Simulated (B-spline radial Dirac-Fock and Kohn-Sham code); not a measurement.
**Binding energies of No²⁺**

System: nobelium as No²⁺ in the configuration [Rn] 5f14; nuclear rms radius 5.8989 fm (A = 259).

These are calculated numbers from an atomic code on a B-spline grid; the model is Dirac-Fock ΔSCF + Breit + QED. Electron correlation is not included. Energies are counted from the vacuum level.

All terms are in eV, carry their sign (relaxation lowers the binding energy) and add up to the binding energy; ⟨r⟩ is the mean radius of the orbital in the initial state.

```csv
subshell,−ε (Koopmans),relaxation,Gaunt,retardation,QED,binding energy,⟨r⟩ (bohr)
K,150403.6,-118.04,-768.29,74.90,-372.11,149220.1,0.012
L1,29479.9,-71.62,-99.33,8.09,-66.13,29250.9,0.048
L2,28514.9,-78.34,-165.59,14.11,-9.00,28276.1,0.038
L3,22022.9,-69.78,-98.20,24.89,-9.45,21870.3,0.050
M1,7780.9,-42.54,-20.76,1.80,-15.45,7704.0,0.125
M2,7337.3,-44.47,-33.99,2.28,-2.60,7258.6,0.117
M3,5788.5,-39.71,-19.60,5.24,-2.68,5731.8,0.138
M4,5106.8,-43.88,-15.03,1.55,0.94,5050.4,0.118
M5,4815.9,-42.41,-10.66,1.69,0.26,4764.8,0.124
N1,2154.0,-22.07,-5.14,0.46,-4.27,2123.0,0.270
N2,1945.9,-22.39,-8.46,0.53,-0.63,1914.9,0.267
N3,1517.0,-19.83,-4.39,1.32,-0.69,1493.4,0.305
N4,1191.2,-20.36,-2.74,0.24,0.27,1168.6,0.298
N5,1115.5,-19.65,-1.65,0.28,0.10,1094.6,0.309
N6,686.4,-20.92,-0.23,-0.10,0.28,665.5,0.291
N7,665.4,-20.53,0.27,-0.09,0.20,645.2,0.297
O1,526.3,-10.26,-1.27,0.11,-1.16,513.8,0.550
O2,437.6,-9.91,-2.02,0.11,-0.15,425.6,0.566
O3,325.9,-8.20,-0.93,0.32,-0.16,316.9,0.646
O4,194.5,-7.22,-0.42,0.03,0.07,187.0,0.706
O5,177.5,-6.69,-0.18,0.04,0.03,170.8,0.734
O6,30.08,-4.06,0.10,-0.03,0.04,26.14,1.012
O7,27.45,-3.73,0.16,-0.03,0.03,23.88,1.052
P1,90.63,-2.09,-0.24,0.02,-0.24,88.08,1.228
P2,61.64,-1.75,-0.32,0.01,-0.02,59.55,1.351
P3,43.05,-0.99,-0.11,0.04,-0.02,41.97,1.631
```

For the deepest level, K (1s), the Breit terms make up -0.465 % of the binding energy, QED -0.249 % and orbital relaxation -0.079 %.

Spin-orbit splittings: 2p 6405.8 eV, 3p 1526.8 eV, 3d 285.6 eV, 4p 421.5 eV, 4d 73.98 eV, 4f 20.22 eV, 5p 108.7 eV, 5d 16.24 eV.

Going to the tabulated ground configuration of the next ion removes an electron from O7 (5f7/2), computed at 23.88 eV. NIST lists 25.8 ± 0.4 eV as the ionisation energy of this species (semi-empirical), +1.92 eV from the computed value.
